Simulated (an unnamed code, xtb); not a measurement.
One start, two levels: CH8OSi2 (intended: SMILES OC[SiH2][SiH3]), all coordinates scaled by 0.85.

```xyz
12

O     -0.0635    -1.3696     1.7270
C     -0.2244    -0.3415     1.1496
Si     0.3389    -0.4530    -0.3339
Si     0.0962     1.2060    -1.2227
H     -0.6583    -1.8984     1.4464
H     -1.1408    -0.1086     1.1274
H      0.2469     0.3403     1.5994
H     -0.2792    -1.3488    -0.9482
H      1.5565    -0.7324    -0.2979
H      0.7124     2.1003    -0.6043
H      0.5375     1.1219    -2.3890
H     -1.1219     1.4838    -1.2539
```
Charge 0, spin multiplicity 1.

With GFN2-xTB as run in xtb 6.7.1 the first stationary point (very flat minimum (lowest mode 16 cm⁻¹; its symmetry is not resolved)) lies 301.0 kcal/mol below the start; the intended bonds are there; point group C1.

Question: What does PBE0/def2-TZVP, restricted as run in the unnamed code give from the same start?

Answer: The same connectivity: the first stationary point (minimum) lies 244.3 kcal/mol below the start; the intended bonds are there; point group C1.
Bond lengths (Å): O1–C2 1.420, O1–H5 0.960, C2–Si3 1.900, C2–H6 1.099, C2–H7 1.093, Si3–Si4 2.345, Si3–H8 1.494, Si3–H9 1.489, Si4–H10 1.489, Si4–H11 1.488, Si4–H12 1.489; angles (°): C2–O1–H5 108.5, O1–C2–Si3 112.8, O1–C2–H6 111.6, O1–C2–H7 106.3, Si3–C2–H6 110.4, Si3–C2–H7 109.2, H6–C2–H7 106.3, C2–Si3–Si4 112.4, C2–Si3–H8 107.6, C2–Si3–H9 109.8, Si4–Si3–H8 109.2, Si4–Si3–H9 110.0, H8–Si3–H9 107.6, Si3–Si4–H10 110.5 (the first ones only).  Bonds are judged by distance (1.2 times the sum of covalent radii, 1.32 for bridging hydrogen, 1.5 where pieces are held stiffly; atoms across a flat four-ring of two O, N, S or halogen bridges, and doubly bridged s-block atoms, are not joined).
